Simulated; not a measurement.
Task: Excited configurations of U+: one electron is placed in a higher orbital outside [Rn] 5f4. The ground configuration is [Rn] 5f3 7s2. Method: scalar-relativistic Kohn-Sham, r2SCAN, spin-polarised, spherical densities, finite nucleus; open shells are filled with parallel spins first (spin-orbit coupling, left out, can overturn this in heavy ions); meta-GGA in the generalised Kohn-Sham scheme; Fermi nuclear charge, rms radius 5.8571 fm; computed with a radial shooting solver on a logarithmic mesh with Libxc functionals. Excitation = E - E(ground); binding = E(ion) - E, where the ion is the core of charge +2; n* = 2/sqrt(2 binding) in atomic units, and the quantum defect is n - n*.

| outer orbital | excitation (eV) | binding (eV) | n* | quantum defect | eigenvalue (eV) | <r> (bohr) |
|---|---|---|---|---|---|---|
| 6f | 7.224 | 3.416 | 3.991 | 2.009 | -2.435 | 8.972 |
| 7s | -0.799 | 11.440 | 2.181 | 4.819 | -9.179 | 3.869 |
| 7p | 2.956 | 7.685 | 2.661 | 4.339 | -6.002 | 5.152 |
| 7d | 6.181 | 4.460 | 3.493 | 3.507 | -3.372 | 8.027 |
| 7f | 8.370 | 2.271 | 4.896 | 2.104 | -1.732 | 15.45 |

Estimate the row for 6d.

Result: excitation (eV) 0.981; binding (eV) 9.660; n* 2.374; quantum defect 3.626; eigenvalue (eV) -6.498; <r> (bohr) 3.150. The Delta-SCF ionisation energy is 10.641 eV (NIST Atomic Spectra Database: 11.6 eV, measured). Self-interaction in the functional shifts the binding energies and quantum defects, so they are the method's values and not measured ones. Open shells are spherical and high-spin; term and fine-structure splittings are not resolved. Spin-orbit splitting is averaged out at the scalar-relativistic level. A negative excitation energy means that this level of theory puts the configuration below the NIST ground configuration.

Run times: 8 timed runs behind this needed 0.28 to 0.44 s of wall time each (median 0.3 s), on one thread (processor not recorded).
